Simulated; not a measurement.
## A basis-limit estimate, worked out

An elementary step of C₂H₅BO₂, singlet (CH₅B ([BH2][CH3]) + CO₂ → C₂H₅BO₂ ([BH2][O][C]([CH3])[O]); B–C broken or loosened, B–O, C–C formed or tightened). “Start” and “end” are the PBE0-D4/def2-TZVP structures reached by relaxing down either side of its saddle point, with the molecules still in contact.

Computed with an electronic-structure code (basis: def2-TZVPP and def2-QZVPP); correlated methods freeze the cores.

Energies in eV:

| quantity | end | start |
| --- | --- | --- |
| Hartree–Fock, triple zeta (X = 3) | -6890.19701 | -6889.47855 |
| Hartree–Fock, quadruple zeta (X = 4) | -6890.52182 | -6889.78931 |
| MP2 correlation, X = 3 | -24.13665 | -24.20369 |
| MP2 correlation, X = 4 | -25.90068 | -25.94125 |
| CCSD(T) correlation, X = 3 | -25.89727 | -25.87345 |

Question: Work out the step energy at the basis limit: extrapolate Hartree–Fock as E(X) = E∞ + A exp(−7.88 √X) and the MP2 correlation as E(X) = E∞ + B X^−2.97 (the exponents that Neese and Valeev fitted for def2-TZVPP and QZVPP), then add CCSD(T) − MP2 in triple zeta.

Answer: Each step is linear, so take the differences first (end − start): Hartree–Fock -0.71846 (X = 3) and -0.73251 (X = 4); MP2 correlation 0.06704 and 0.04057; CCSD(T) correlation -0.02382.
Two points give E∞ = E(4) + w [E(4) − E(3)], with w = 1/(exp(7.88 (2 − √3)) − 1) = 0.1377 for Hartree–Fock and w = 1/((4/3)^2.97 − 1) = 0.7407 for the correlation.
Hartree–Fock: -0.73251 + 0.1377 × (-0.01405) = -0.7344 eV.
MP2 correlation: 0.04057 + 0.7407 × (-0.02647) = 0.0210 eV.
CCSD(T) − MP2: -0.02382 − 0.06704 = -0.0909 eV.
Sum: -0.7344 + 0.0210 + (-0.0909) = -0.8043 eV, or -18.55 kcal/mol. Plain CCSD(T) in triple zeta gives -0.7423 eV, so the larger basis shifts the result by -0.0620 eV.

The T1 diagnostic stays at or below 0.017.

Labels in which every atom is bracketed show which atoms are joined, not bond orders.

For scale, one of the runs: CCSD(T)/def2-TZVPP, 225 basis functions, launched by `dft run in.yaml --threads 4 --pin off --events-out ev --progress --plain --max-ram 9574MiB`. The run took 100 s on 4 CPU threads of an Intel Xeon (shared host), with 4 GiB of host memory at its peak.
